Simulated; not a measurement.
A set of 12 reactions (isomerisation), with CCSD(T)/CBS values in kJ/mol:

| reaction | ΔE |
| --- | --- |
| `S=C[SiH2][SeH]` → `[SeH][SiH]1CS1` | -96.5 |
| `O[SiH2]B(O)F` → `B[Si](O)(O)F` | 15.9 |
| `CN(C)C#CO` → `CC1(O)C=NC1` | -139.5 |
| `O[SiH](F)[SiH2]F` → `F[SiH2]O[SiH2]F` | -153.2 |
| `C1=CN1` → `C#CN` | -163.5 |
| `CCC(N)=O` → `C/C=C(\N)O` | 100.8 |
| `C#[C][AlH][OH]` → `O=[C]1[CH2][AlH]1` | 261.4 |
| `N#CCCC#N` → `c1ccnnc1` | 64.8 |
| `CB(C)[SiH2]N` → `CCBN[SiH3]` | -105.3 |
| `CN(C)C#CO` → `CCN=C=CO` | -96.3 |
| `[CH3][GeH]1[CH]=[N]1` → `[CH3][GeH2][C]#N` | -157.2 |
| `OC(F)[SiH2][SiH3]` → `O[SiH](F)C[SiH3]` | -428.0 |

Program: an electronic-structure code. Geometries: PBE0-D4/def2-TZVP. ΔE: electronic, gas phase. CCSD(T)/CBS adds triple-zeta CCSD(T) − MP2 to the extrapolated MP2 energy (def2 sets, frozen cores). This one scheme is used for every species. Functionals use def2-TZVPP. B3LYP here is the variant with VWN-RPA as its local correlation; programs differ in this. For Ge, Se outer-core shells are correlated without core-valence functions, which leaves a few kJ/mol of doubt a bond. Scalar relativity is left out up to krypton. Each species was taken in one conformer, which may not be the lowest.

Give the mean, mean absolute and largest difference (level minus CCSD(T)/CBS, kJ/mol) for: r2SCAN-D4, B3LYP-D4, ωB97X-V, B2PLYP, PBE, r2SCAN, MP2/def2-TZVPP, SCS-MP2/def2-TZVPP, CCSD/def2-TZVPP, CCSD(T)/def2-TZVPP, HF/def2-QZVPP, SCS-MP2/def2-QZVPP, HF/CBS(def2), CCSD/CBS(def2). (Estimate.)

Computed: 
```tsv
level	mean	mean absolute	largest
r2SCAN-D4	-3.3	16.3	-49.3
B3LYP-D4	0.9	12.1	27.6
ωB97X-V	0.0	9.8	-23.8
B2PLYP	0.7	7.4	22.6
PBE	2.9	27.1	-80.3
r2SCAN	-3.2	16.3	-49.2
MP2/def2-TZVPP	-2.5	8.1	-18.4
SCS-MP2/def2-TZVPP	0.5	10.6	31.8
CCSD/def2-TZVPP	1.3	7.4	25.1
CCSD(T)/def2-TZVPP	0.6	4.7	-12.1
HF/def2-QZVPP	-0.2	25.7	-59.7
SCS-MP2/def2-QZVPP	-0.1	10.1	25.5
HF/CBS(def2)	-0.3	25.8	-59.4
CCSD/CBS(def2)	0.7	5.1	14.1
```

The largest T1 diagnostic in the set is 0.021, for `O=[C]1[CH2][AlH]1` (customary mark 0.02).

CCSD(T)/CBS is a level of theory with its own doubt, and the functionals carry their triple-zeta basis error, so these figures describe this set and don't rank the functionals.

Wall-clock times of runs on species here (6 to 15 atoms): PBE0-D4/def2-TZVPP single point (23 runs), 0.6 to 5.5 s each on 2 to 4 threads; B3LYP-D4/def2-TZVPP single point (23 runs), 0.75 to 9 s each on 2 to 4 threads; wB97X-V/def2-TZVPP single point (23 runs), 1.6 to 13 s each on 2 to 4 threads; PBE0-D4/def2-TZVP relaxation (23 runs), 4.1 s to 2.7 min each on 2 to 4 threads; CCSD(T)/def2-TZVPP single point (23 runs), 3.3 s to 7.3 min each on 2 to 4 threads; CCSD(T)/def2-QZVPP single point, 2.9 min on 2 threads. They ran on various AMD EPYC, Arm Neoverse and Intel Xeon processors (where recorded). Some hosts were shared with other jobs. The program was a development build.
